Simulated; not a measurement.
The structure below was handed to an optimiser as a first guess. WF5(OH), ligands placed rigidly round W1: octahedral.

```xyz
8

W      0.0014     0.3411     0.0032
F      0.0014     0.3411     1.8420
F      0.0014     0.3411    -1.8575
F      1.8625     0.3411     0.0032
F      0.0014     2.2024     0.0032
F     -1.8600     0.3411     0.0032
O      0.0014    -1.4714     0.0032
H     -0.0094    -2.4365    -0.0006
```
Charge 0, spin multiplicity 1.

Where does a relaxation with B3LYP (VWN5)/def2-TZVP with def2 ECPs, restricted take it?

After 4 energy evaluations the energy has fallen by 5.16 kJ/mol and the intended bonds are there, in a shape that is octahedral, trans F/F, F/F, F/O. The end point (C4v): saddle of order 2, 96i, 96i cm⁻¹. The lowest imaginary mode moves mainly H8. The symmetry of the start probably held the run here.
Pushed off the saddle, the structure relaxes by a further 0.46 kJ/mol and now the bonds are those of the previous point, in a shape that is octahedral, trans F/F, F/F, F/O (now against before: sorted bond angles differing by up to 30°). The end point (Cs): minimum.

Final distances W1–F2 1.864 Å, W1–F3 1.853 Å, W1–F4 1.858 Å, W1–F5 1.856 Å, W1–F6 1.858 Å, W1–O7 1.844 Å; angles at W1 86, 88, 88, 89, 89, 89, 91, 91, 92, 92, 93, 93, 175, 175, 178°.

Spin–orbit coupling is left out, which matters for heavy atoms. Bonds are judged by distance (1.2 times the sum of covalent radii, 1.32 for bridging hydrogen, 1.5 where pieces are held stiffly; atoms across a flat four-ring of two O, N, S or halogen bridges, and doubly bridged s-block atoms, are not joined).
